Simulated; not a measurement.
Calculated with an electronic-structure code (gas phase, PBE0-D4/def2-TZVP geometries, no zero-point term in ΔE). CCSD(T)/CBS is the MP2 limit (def2-TZVPP, def2-QZVPP) plus CCSD(T) − MP2 in def2-TZVPP, frozen cores. This one scheme is used for every species. Functionals use def2-TZVPP. Scalar relativity is left out up to krypton. Each species was taken in one conformer, which may not be the lowest.

Consider the ligand exchange at a Zn–O bond: `[OH][Zn][SiH3]` + HCl → `[SiH3][Zn][Cl]` + H₂O.

```json
{"level": "LDA (SPW92)", "ΔE (kJ/mol)": "-88.6"}
{"level": "r2SCAN-D4", "ΔE (kJ/mol)": "-97.2"}
{"level": "r2SCAN0-D4", "ΔE (kJ/mol)": "-106.1"}
{"level": "MP2/def2-SVP", "ΔE (kJ/mol)": "-95.8"}
```

Question: What does CCSD(T)/CBS give? (Estimate.)

Answer: Computed: -100.8 kJ/mol. The listed levels differ from it by 12.2, 3.6, -5.3, 5.0 kJ/mol.

Largest T1 diagnostic among the species: 0.016.

Leaving LDA and LC-ωPBE aside and taking each functional with its dispersion term where it has one, the values, not all of them listed here, spread over 20.0 kJ/mol, from BHLYP-D4 to BLYP-D4. LDA lies +3.6 kJ/mol from PBE without D4. From BLYP to BHLYP (50 % exact exchange), in def2-TZVPP and without D4, ΔE moves by −19.4 kJ/mol. At CCSD(T), def2-SVP lies +5.2 kJ/mol from the extrapolated value and def2-TZVPP +6.3 kJ/mol.

Wall-clock times of runs on species here (2 to 7 atoms): CCSD(T)/def2-SVP single point (2 runs), 0.1 to 0.15 s each; PBE0-D4/def2-TZVP vibrational analysis (4 runs), 0.8 s to 2.5 min each. They ran on 2 threads of AMD EPYC 7R43 or Arm Neoverse V2 (where recorded). Some hosts were shared with other jobs. The program was a development build.
